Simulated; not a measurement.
A run on CH4BrNSi (`C=N[SiH2]Br`) with other settings.

```yaml
crystal:
  periodic: [false, false, false]
  atoms:
    - {symbol: C, position_ang: [-0.183375, 1.524300, 0.065332]}
    - {symbol: N, position_ang: [-0.414595, 0.426455, 0.636964]}
    - {symbol: Si, position_ang: [0.239144, -1.079605, 0.076744]}
    - {symbol: Br, position_ang: [-1.445592, -2.355747, -0.580410]}
    - {symbol: H, position_ang: [0.441537, 1.636403, -0.835005]}
    - {symbol: H, position_ang: [-0.614920, 2.451058, 0.459579]}
    - {symbol: H, position_ang: [1.154227, -0.908929, -1.084794]}
    - {symbol: H, position_ang: [0.915776, -1.751036, 1.205791]}
basis:
  gaussian: {orbitals: def2-TZVPD, nuclear_model: gaussian}
hamiltonian: {xc: {name: PBE}, pseudopotentials: {relativity: scalar}}
scf: {lower_state_search: full}
output: {forces: true}
```

```sh
$ dft run in.yaml --threads 4 --pin off --events-out ev --progress --plain --max-ram 10444MiB
```

Output, abridged:

```
Functional definition: PBE
1252 factors; their error is unknown
mean field evaluation 1: about -81180.8227 eV, gradient 6.2e1 eV
mean field evaluation 2: about -81113.5757 eV, gradient 1.4e2 eV
mean field evaluation 4: about -81188.0190 eV, gradient 2.2e1 eV
mean field evaluation 8: about -81189.1149 eV, gradient 2.2e-1 eV
mean field evaluation 16: about -81189.0897 eV, gradient 4.8e-3 eV
mean field -81189.08974580 eV, -2983.6440162165 hartree, gradient 2.0e-5 eV, S^2 0.000000; 0 other end points of the search recorded, 0 dependent functions left out
reference -81189.08980366 eV, -2983.6440183429 hartree; 33, 33 occupied and 177, 177 virtual orbitals, 1252 factors
Total energy: -81189.08980366 eV, -2983.6440183429 hartree
Relativity: scalar
Atom 0 at    -0.183375     1.524300     0.065332 Å, force     0.087368     0.489837    -0.230258 eV/Å
Atom 1 at    -0.414595     0.426455     0.636964 Å, force    -0.280171    -0.440441     0.504636 eV/Å
Atom 2 at     0.239144    -1.079605     0.076744 Å, force     0.073433    -0.184172    -0.071120 eV/Å
Atom 3 at    -1.445592    -2.355747    -0.580410 Å, force    -0.126230    -0.101706    -0.046226 eV/Å
Atom 4 at     0.441537     1.636403    -0.835005 Å, force     0.163596     0.051946    -0.240738 eV/Å
Atom 5 at    -0.614920     2.451058     0.459579 Å, force    -0.102592     0.239724     0.092085 eV/Å
Atom 6 at     1.154227    -0.908929    -1.084794 Å, force     0.116413     0.008728    -0.142168 eV/Å
Atom 7 at     0.915776    -1.751036     1.205791 Å, force     0.068184    -0.063916     0.133790 eV/Å
Dipole moment:     0.274248     0.362771    -0.118150 e Å
```

Run time 2.2 s (4 threads of an Arm Neoverse V2 on a shared host); peak host memory 0.4 GiB.
